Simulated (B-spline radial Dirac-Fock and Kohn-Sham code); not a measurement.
**Form factor and incoherent scattering function of U⁶⁺**

System: uranium as U⁶⁺, 1s2 2s2 2p6 3s2 3p6 3d10 4s2 4p6 4d10 4f14 5s2 5p6 5d10 6s2 6p6.

Input file task.json (cfg lists n, l and occupation; rrms is the nuclear radius in fm):

```json
{"items": [{
  "Z": 92,
  "q": 6,
  "cfg": [[1, 0, 2], [2, 0, 2], [2, 1, 6], [3, 0, 2], [3, 1, 6], [3, 2, 10], [4, 0, 2], [4, 1, 6], [4, 2, 10], [4, 3, 14], [5, 0, 2], [5, 1, 6], [5, 2, 10], [6, 0, 2], [6, 1, 6]],
  "A": 238,
  "rrms": 5.8571,
  "do": ["scatter"],
  "s": [0.0, 0.05, 0.1, 0.15, 0.2, 0.25, 0.3, 0.35, 0.4, 0.45, 0.5, 0.6, 0.7, 0.8, 0.9, 1.0, 1.1, 1.2, 1.4, 1.6, 1.8, 2.0, 2.5, 3.0, 3.5, 4.0, 5.0, 6.0],
  "pz": [0, 0.1, 0.14, 0.19, 0.27, 0.37, 0.51, 0.71, 0.98, 1.4, 1.9, 2.6, 3.6, 5.0, 6.9, 9.6, 13.0, 18.0, 26.0, 35.0, 49.0],
  "hv_scatter": [1000, 2000, 8047.8, 17479.3, 20000, 50000, 100000, 500000]
}]}
```

Launch: `python xray_run.py task.json out`

Method: Dirac-Fock densities. Computed with a radial atomic solver. f₀ is the Fourier transform of the spherical electron density, S the Waller-Hartree incoherent function, and s = sin θ/λ.

```tsv
s (Å⁻¹)	f₀	S	tabulated f₀
0	86.000	0.000	86.001
0.05	85.264	0.705	85.264
0.1	83.174	2.578	83.175
0.15	80.048	5.089	80.053
0.2	76.296	7.797	76.306
0.25	72.314	10.493	72.326
0.3	68.400	13.112	68.410
0.35	64.726	15.595	64.735
0.4	61.355	17.890	61.361
0.45	58.278	19.981	58.279
0.5	55.453	21.908	55.445
0.6	50.385	25.497	50.355
0.7	45.913	28.911	45.877
0.8	41.955	32.134	41.938
0.9	38.477	35.117	38.486
1	35.427	37.840	35.448
1.1	32.734	40.291	32.746
1.2	30.325	42.478	30.316
1.4	26.151	46.214	26.112
1.6	22.687	49.418	22.673
1.8	19.890	52.321	19.930
2	17.722	55.005	17.794
2.5	14.344	60.880	14.307
3	12.299	65.485	12.137
3.5	10.502	68.880	10.408
4	8.828	71.410	8.897
5	6.377	75.018	6.527
6	5.133	77.528	5.044
```

Tabulated f₀: the analytical fit of Waasmaier and Kirfel, Acta Cryst. A51, 416 (1995). These are calculations too.

f₀ starts at the number of electrons, 86, and has fallen to half at s ≈ 0.77 Å⁻¹. The sum of ⟨r²⟩ over the electrons is 40.51 bohr².
